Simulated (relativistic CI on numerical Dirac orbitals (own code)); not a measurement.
## Energy levels of Og LVII

Calculated at this level of theory: Dirac-Coulomb-Breit CI, orbitals from a KLI potential per configuration, a model potential for QED, unscaled Slater integrals (own radial code, finite nucleus).

Configurations in the expansion (outside the closed core [Kr]): 4d10.4f14.5s2, 4d10.4f14.5s.5p, 4d10.4f14.5s.5d, 4d10.4f14.5s.5f, 4d10.4f14.5s.5g, 4d10.4f13.5s2.5p, 4d10.4f14.5p.5d, 4d10.4f14.5s.6s, 4d10.4f13.5s2.5d, 4d10.4f14.5p.5g, 4d10.4f14.5d.5f, 4d10.4f14.5s.6p, 4d9.4f14.5s2.5p, 4d10.4f13.5s2.5f, 4d10.4f14.5s.6d, 4d10.4f13.5s2.6s, 4d10.4f14.5p2, 4d10.4f13.5p3, 4d10.4f14.5d2, 4d10.4f13.5p.5d2, 4d10.4f14.5f2, 4d10.4f13.5p.5f2, 4d10.4f14.5p.5f, 4d10.4f13.5p2.5f, 4d10.4f14.5g2, 4d10.4f13.5p.5g2, 4d10.4f14.5d.5g, 4d10.4f13.5p.5d.5g. Double excitations out of closed p, d and f shells are left out; levels of such configurations are missing from the list, as are those of other unlisted configurations, and high levels can miss mixing partners. These lack a partner that the ground configuration has and come out too high: 4d10.4f13.5s2.5d, 4d9.4f14.5s2.5p, 4d10.4f13.5s2.6s, 4d10.4f13.5s2.5f.

```tsv
No.	Configuration	Term	J	E (eV)	%	Next component (%)	Landé g
1	4d10.4f14.5s2	1S	0	0.00	100		
2	4d10.4f14.5s.5p	3P°	0	113.22	100		
3	4d10.4f14.5s.5p	3P°	1	122.23	69	31 1P°	1.335
4	4d10.4f14.5p2	3P	0	254.05	67	32 1S	
5	4d10.4f14.5s.5p	3P°	2	514.64	100		1.493
6	4d10.4f14.5s.5p	1P°	1	528.92	69	31 3P°	1.149
7	4d10.4f13.5s2.5p	3D	3	548.84	55	29 3F	1.194
8	4d10.4f13.5s2.5p	3G	4	549.57	42	33 1G	1.072
9	4d10.4f13.5s2.5p	3G	3	598.92	74	19 1F	0.812
10	4d10.4f13.5s2.5p	3F	2	601.34	44	33 1D	0.879
11	4d10.4f14.5p2	3P	1	646.18	100		1.495
12	4d10.4f14.5p2	1D	2	648.06	65	33 3P	1.158
13	4d10.4f14.5s.5d	3D	1	710.32	100		0.493
14	4d10.4f14.5s.5d	3D	2	714.49	68	31 1D	1.108
15	4d10.4f14.5s.5d	3D	3	774.49	100		1.327
16	4d10.4f14.5s.5d	1D	2	781.32	67	32 3D	1.052
17	4d10.4f14.5p.5d	3F°	2	831.68	75	20 1D°	0.756
18	4d10.4f14.5p.5d	3D°	1	846.98	51	32 1P°	0.825
19	4d10.4f14.5p.5d	3P°	2	904.17	48	35 3D°	1.283
20	4d10.4f14.5p.5d	3F°	3	904.87	47	30 1F°	1.105
21	4d10.4f13.5s2.5p	3G	5	950.57	100		1.190
22	4d10.4f13.5s2.5p	1D	2	951.52	55	41 3D	1.044
23	4d10.4f13.5s2.5p	1F	3	953.36	43	40 3D	1.131
24	4d10.4f13.5s2.5p	3F	4	955.47	71	24 1G	1.171
25	4d10.4f13.5s2.5p	3D	1	999.06	100		0.483
26	4d10.4f13.5s2.5p	3G	4	1001.93	53	42 1G	1.027
27	4d10.4f13.5s2.5p	3F	2	1003.63	53	36 3D	0.873
28	4d10.4f13.5s2.5p	3F	3	1005.40	49	25 1F	0.985
29	4d10.4f14.5s.5f	3F°	2	1007.75	100		0.662
30	4d10.4f14.5s.5f	3F°	3	1008.91	69	31 1F°	1.051
31	4d10.4f14.5s.5f	3F°	4	1025.69	100		1.245
32	4d10.4f14.5s.5f	1F°	3	1030.25	68	31 3F°	1.022
33	4d10.4f14.5p2	3P	2	1046.98	66	34 1D	1.323
34	4d10.4f14.5p2	1S	0	1055.52	67	32 3P	
35	4d9.4f14.5s2.5p	3P°	2	1126.33	34	23 3D°	1.301
36	4d10.4f14.5p.5f	3G	3	1129.36	73	19 1F	0.818
37	4d9.4f14.5s2.5p	3F°	3	1132.96	37	27 1F°	1.106
38	4d10.4f14.5p.5f	3F	2	1136.12	45	32 1D	0.881
39	4d10.4f13.5s2.5d	3H°	5	1148.47	49	40 1H°	1.028
40	4d10.4f14.5p.5f	3D	3	1151.57	54	30 3F	1.197
41	4d10.4f14.5p.5f	3G	4	1151.74	42	32 1G	1.078
42	4d10.4f13.5s2.5d	3G°	4	1152.24	46	25 3F°	1.065
43	4d10.4f13.5s2.5d	3F°	3	1154.80	35	32 3D°	1.129
44	4d10.4f13.5s2.5d	3P°	2	1155.46	39	23 3D°	1.300
45	4d10.4f14.5s.6s	3S	1	1178.52	100		1.994
46	4d10.4f14.5s.6s	1S	0	1185.25	100		
47	4d10.4f13.5s2.5d	3H°	4	1198.35	85	12 1G°	0.825
48	4d10.4f13.5s2.5d	3D°	1	1198.86	46	36 3P°	0.931
49	4d10.4f13.5s2.5d	3F°	2	1199.53	56	30 1D°	0.841
50	4d10.4f13.5s2.5d	3G°	3	1203.31	70	23 1F°	0.833
51	4d10.4f13.5p3	3G	5	1210.37	53	23 5F	1.193
52	4d10.4f13.5p3	3D	2	1211.34	30	29 1D	1.041
53	4d10.4f13.5s2.5d	3H°	6	1211.93	100		1.158
54	4d10.4f13.5s2.5d	1D°	2	1212.48	56	27 3P°	1.118
55	4d10.4f13.5p3	3F	3	1213.08	34	30 3D	1.132
56	4d10.4f13.5p3	3F	4	1215.21	50	19 1G	1.172
57	4d10.4f13.5s2.5d	3F°	4	1215.99	64	34 1G°	1.150
58	4d10.4f13.5s2.5d	3D°	3	1216.09	47	45 1F°	1.144
59	4d10.4f13.5s2.5d	1P°	1	1216.51	78	19 3P°	1.067
60	4d10.4f13.5s2.5d	3G°	5	1216.92	83	17 1H°	1.157
61	4d10.4f14.5p.5d	3D°	2	1236.92	52	24 1D°	1.044
62	4d10.4f14.5p.5d	3P°	0	1239.25	96	4 4d10.4f14.5s.6p 3P°	
63	4d10.4f14.5p.5d	3P°	1	1240.93	54	36 3D°	1.101
64	4d10.4f14.5p.5d	3F°	3	1241.75	51	35 1F°	1.079
65	4d10.4f14.5s.6p	3P°	0	1246.41	96	4 4d10.4f14.5p.5d 3P°	
66	4d10.4f14.5s.6p	3P°	1	1247.41	64	31 1P°	1.319
67	4d10.4f14.5s.5g	3G	3	1247.54	100		0.746
68	4d10.4f14.5s.5g	3G	4	1247.94	84	16 1G	1.037
69	4d10.4f14.5s.5g	3G	5	1250.77	100		1.195
70	4d10.4f14.5s.5g	1G	4	1254.68	83	15 3G	1.005
```

Energies count from the lowest computed level; ° marks odd parity.

The mean weight of the leading LS term, summed over parents, in these 70 levels is 67 %, and that of the leading jj configuration (from the same eigenvectors) 97 %, so jj coupling describes them better and the LS labels are nominal.

At this charge energies of transitions that change n are usually good to better than 1 %, and those within a shell (Δn = 0) to a few per cent.

LS names give the leading component of a level, which can be under half, so a name can repeat, a term be missing and a line seem to break the LS rules.

Run time: the calculation behind this needed 7.4 s of wall time on one thread of Arm Neoverse V2. The host was shared with other jobs, which can slow a run.
